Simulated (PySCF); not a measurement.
Al(F)2(OH)(NH3) (AlF2H4NO), SMILES N.[OH][Al]([F])[F] (of its parts, which are bonded in the computed structure), neutral, multiplicity 1. Atoms are numbered in the order given.

```xyz
9

Al    -0.0237    -0.2550     0.0000
F      0.7800    -0.6897    -1.4066
F      0.7800    -0.6897     1.4066
O     -1.7371    -0.2074     0.0000
H     -2.3202    -0.9687     0.0000
N      0.2399     1.7285     0.0000
H     -0.6874     2.1612     0.0000
H      0.7465     2.0484     0.8281
H      0.7465     2.0484    -0.8281
```

Coordinates come from a r2SCAN-D4/def2-SVP optimisation. The values are those of a single conformer.

All values below come from PySCF with PBE0/def2-TZVP.

Symmetry labels are those of the subgroup Cs that the program uses (full group Cs).

**Question.** List the valence orbital energies around the gap with their symmetry. (Estimate from the structure and the level; the computed values follow.)

**Answer.** 
```csv
orbital,symmetry,energy (eV)
HOMO−7,A',-11.71
HOMO−6,A",-11.41
HOMO−5,A',-10.74
HOMO−4,A",-10.40
HOMO−3,A',-10.38
HOMO−2,A",-10.19
HOMO−1,A',-9.17
HOMO,A",-8.52
LUMO,A',-0.24
LUMO+1,A',1.16
LUMO+2,A",1.91
LUMO+3,A',2.02
```
